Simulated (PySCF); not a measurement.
A side-by-side comparison of computed properties.

First species: C₃H₇ClO₃Si.
SMILES with atom numbers: `[Cl:1][Si@H:2]1[O:3][CH2:4][CH2:5][O:6][CH2:7][O:8]1` (hydrogens: H9 on Si2; H10, H11 on C4; H12, H13 on C5; H14, H15 on C7)

Cartesian coordinates in Å at the GFN2-xTB level; atoms count from 1:
```
atom  x, y, z in Å
Cl1    3.3466   -0.0901    0.9850
Si2    1.7264   -0.0920   -0.1473
O3     0.8448   -1.3322    0.4159
C4    -0.5077   -1.5725    0.1548
C5    -1.3442   -0.2973    0.2733
O6    -0.9887    0.6381   -0.7328
C7    -0.2239    1.7130   -0.3060
O8     1.0368    1.3564    0.1494
H9     2.0185   -0.2538   -1.5640
H10   -0.6154   -1.9746   -0.8579
H11   -0.8537   -2.3126    0.8811
H12   -2.4012   -0.5423    0.1298
H13   -1.2016    0.1398    1.2668
H14   -0.7182    2.2631    0.5117
H15   -0.1229    2.3650   -1.1818
```

Second species: C3H7ClO3Si.
Geometry (GFN2-xTB, Å), atoms numbered from 1 in this order:
```
atom  x, y, z in Å
C1    -3.033   -0.575   -0.552
O2    -1.641   -0.541   -0.418
Si3   -0.755    0.373    0.567
Cl4   -1.154    2.321    0.320
O5     0.718    0.031   -0.074
C6     1.897    0.221    0.516
C7     3.047   -0.123   -0.386
O8     1.997    0.630    1.639
H9    -3.430    0.427   -0.726
H10   -3.492   -0.984    0.350
H11   -3.269   -1.215   -1.402
H12   -0.872    0.006    1.965
H13    2.741   -0.862   -1.120
H14    3.358    0.782   -0.906
H15    3.884   -0.483    0.206
```

Levels: B3LYP/def2-SVPD for HOMO energy, LUMO energy, HOMO–LUMO gap and static isotropic polarisability; TDDFT B3LYP/def2-SVPD for lowest singlet excitation; TDA B3LYP/def2-SVPD for lowest triplet excitation (Tamm–Dancoff). Geometries: GFN2-xTB. Each species is one conformer at its optimised geometry, gas phase, non-relativistic unless stated. Electronic properties by PySCF.

Dipoles, sizes and rotational constants follow the conformer. The torsions of the flexible species, by atom-mapped SMILES:
- `[CH3:1][O:2][Si@H:3]([Cl:4])[O:5][C:6]([CH3:7])=[O:8]`: C1–O2–Si3–Cl4 -55°, O2–Si3–O5–C6 -162°, Si3–O5–C6–C7 -177°

The conformers of `Cl[Si@H]1OCCOCO1` aren't listed.

Values for the first species:

```
HOMO energy                              : -7.92 eV
LUMO energy                              : 0.27 eV
HOMO–LUMO gap                            : 8.19 eV
Lowest singlet excitation                : 7.31 eV
Lowest triplet excitation (Tamm–Dancoff) : 7.17 eV
Static isotropic polarisability          : 80.7 au
```

Estimate the same properties for the second species, and the change in each.

```
                                property     first    second  second less first
                             HOMO energy  -7.92 eV  -7.97 eV           -0.05 eV
                             LUMO energy   0.27 eV  -0.48 eV           -0.75 eV
                           HOMO–LUMO gap   8.19 eV   7.49 eV           -0.70 eV
               lowest singlet excitation   7.31 eV   5.70 eV           -1.61 eV
lowest triplet excitation (Tamm–Dancoff)   7.17 eV   5.21 eV           -1.96 eV
         static isotropic polarisability   80.7 au   82.9 au            +2.2 au
```

On the first: No computed singlet falls in the visible range (750 to 380 nm, 1.65 to 3.26 eV); S1 lies 4.05 eV above its blue end. In wavenumbers S1 is 58900 cm⁻¹ (1 eV = 8065.54 cm⁻¹).

On the second: S1 lies 1.79 eV below the HOMO–LUMO gap; its leading configuration is HOMO→LUMO, weight 0.94. The polarisability is 12.28 Å³ as a volume (1 au = 0.148185 Å³), or 1.04 au for each of the 80 electrons.

Of two timed runs behind this (TDDFT B3LYP/def2-SVPD; inputs of 15 atoms), the shorter needed 95 s of wall time and the longer 97 s, on one thread of Arm Neoverse N1. The hosts were shared, so the times are rough.
